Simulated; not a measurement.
Consider the isomerisation: `C[S][Al]([OH])[SiH3]` → `C[O][AlH][S][SiH3]`.

Calculated with an electronic-structure code (gas phase, PBE0-D4/def2-TZVP geometries, no zero-point term in ΔE). CBS: MP2 limit from def2 TZ/QZ plus the TZ coupled-cluster correction, frozen cores. Functionals use def2-TZVPP. B3LYP here is the variant with VWN-RPA as its local correlation; programs differ in this. One conformer a species, not always the lowest.

```
          level  ΔE (eV)
       B3LYP-D4    -0.16
        ωB97X-V    -0.16
         B2PLYP    -0.15
         r2SCAN    -0.10
           PBE0    -0.03
          B3LYP    -0.13
CCSD/def2-TZVPP    -0.14
  HF/def2-QZVPP    -0.36
```

Q: What does CCSD(T)/CBS give? (An estimate is asked.)

A: the program gave: -0.10 eV. The listed levels differ from it by -0.06, -0.06, -0.05, 0.00, 0.07, -0.03, -0.04, -0.26 eV.

Largest T1 diagnostic among the species: 0.013.

In def2-TZVPP, CCSD(T) changes the Hartree–Fock value by +0.24 eV (the triples alone add +0.03 eV) and MP2 changes it by +0.19 eV. From PBE to PBE0 (25 % exact exchange), in def2-TZVPP and without D4, ΔE moves by −0.07 eV. The D4 term adds −0.03 eV with B3LYP and −0.02 eV with PBE0; it sums over pairs of atoms, weighted by their polarisabilities, and B3LYP, whose exchange is more repulsive, gets the larger term.

CCSD(T)/CBS has its own doubt, a few kJ/mol and more with outer-core shells, so smaller differences from it don't rank the levels.

Wall times of runs on species here (12 atoms): PBE0-D4/def2-TZVPP single point (2 runs), 3.9 to 4.3 s each; wB97X-V/def2-TZVPP single point (2 runs), 9.5 to 11 s each; MP2/def2-QZVPP single point (2 runs), 25 to 30 s each; CCSD(T)/def2-TZVPP single point (2 runs), 3.1 to 3.3 min each. They ran on 4 threads of Arm Neoverse V1 or Arm Neoverse V2. The hosts were shared with other jobs. The program was a development build.
